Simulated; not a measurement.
Consider the substitution at a C–O bond: `C[O][Ga]([SH])[Br]` + `[OH][GaH][OH]` → `C[O][GaH][OH]` + `[OH][Ga]([SH])[Br]`.

Computed with an electronic-structure code on PBE0-D4/def2-TZVP structures; ΔE is electronic, products minus reactants. CCSD(T)/CBS adds triple-zeta CCSD(T) − MP2 to the extrapolated MP2 energy (def2 sets, frozen cores). Functionals use def2-TZVPP. For Br, Ga outer-core shells are correlated without core-valence functions, which leaves a few kJ/mol of doubt a bond. Scalar relativity is left out up to krypton. One conformer a species, not always the lowest.

`C[O][Ga]([SH])[Br]`:

Cartesian coordinates in Å:
```
C -0.668 0.070 1.459
O -0.411 0.515 0.147
Ga 0.643 -0.315 -1.003
S 0.908 0.532 -2.990
Br 1.687 -2.239 -0.372
H -0.369 0.845 2.172
H -1.741 -0.113 1.579
H -0.134 -0.853 1.712
H 0.086 1.558 -2.704
```

`[OH][GaH][OH]`:

```xyz
6

O     0.815   -0.840   -0.806
Ga   -0.500    0.041    0.020
O     0.107    1.207    1.215
H     0.526   -1.479   -1.460
H    -2.014   -0.148   -0.235
H     1.066    1.218    1.267
```

`C[O][GaH][OH]`:

```xyz
9

C     1.309    0.560   -0.537
O     0.178    1.096    0.109
Ga   -1.205    0.110    0.607
O    -1.001   -1.617    0.200
H     1.433    1.036   -1.516
H     1.244   -0.523   -0.688
H     2.206    0.771    0.056
H    -2.427    0.743    1.312
H    -1.736   -2.176    0.458
```

`[OH][Ga]([SH])[Br]`:

```xyz
6

O     1.398   -0.754    0.310
Ga    0.020   -0.094   -0.590
S    -1.659    0.989    0.302
Br    0.053   -0.423   -2.831
H     1.363   -0.602    1.257
H    -1.175    0.884    1.552
```

```csv
species,BHLYP energy (Eh)
`C[O][Ga]([SH])[Br]`,-5013.01899
`[OH][GaH][OH]`,-2077.13163
`C[O][GaH][OH]`,-2116.41286
`[OH][Ga]([SH])[Br]`,-4973.73487
```

(1) Work out ΔE.

Largest T1 diagnostic among the species: 0.015.

## Answers

(1) ΔE = (-2116.41286) + (-4973.73487) − (-5013.01899) − (-2077.13163) = 0.00289 Eh = +7.6 kJ/mol. CCSD(T)/CBS gives +9.3 kJ/mol.

Leaving LDA and LC-ωPBE aside and taking each functional with its dispersion term where it has one, the values, not all of them listed here, spread over 0.6 kJ/mol, from revPBE-D4 to PBE-D4.

Wall-clock times of runs on species here (6 to 9 atoms): revPBE-D4/def2-TZVPP single point (4 runs), 0.85 to 3.4 s each on 2 to 4 threads; LC-wPBE/def2-TZVPP single point (4 runs), 1 to 5.5 s each on 2 to 4 threads; CCSD(T)/def2-TZVPP single point (4 runs), 7.5 to 64 s each on 2 to 4 threads, plus one NVIDIA H100 GPU for 2 of the runs; PBE0-D4/def2-TZVP vibrational analysis (4 runs), 31 s to 2.4 min each on 2 to 4 threads, plus one NVIDIA H100 GPU for 2 of the runs. They ran on various AMD EPYC, Arm Neoverse and Intel Xeon processors. The hosts and some GPUs were shared, so the times are rough. The program was a development build.
